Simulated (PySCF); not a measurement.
Levels of Rf⁹⁹⁺ from EOM-EA-GCCSD

Reference: closed-shell Rf¹⁰⁰⁺, [He] 2s2; one electron is added. Calculated with PySCF 2.14, two-component X2C-1e with screened spin-orbit coupling, an even-tempered Gaussian basis (16 s from 28 bohr⁻², ratio 2.6; 14 p from 37 bohr⁻², ratio 2.6; 7 d from 38 bohr⁻², ratio 2.8; 4 f from 700 bohr⁻², ratio 2.8); frozen nothing; the 26 highest virtual spinors dropped; of the others 56 kept and the rest restored at second order. No Breit or QED terms. Binding energies in eV.

```
level  Koopmans
2p1/2   43439.2
2p3/2   35788.5
```

(1) How does correlation move these levels?

For comparison, the ionisation energy of Rf⁹⁹⁺ is 43400 ± 500 eV (theoretical estimate listed by NIST; NIST Atomic Spectra Database, ionization energies).

Only part of the computed levels is shown.

Results:

(1) 2p1/2: second order 43437.4, EOM-CCSD 43432.2; 2p3/2: second order 35790.1, EOM-CCSD 35790.1.
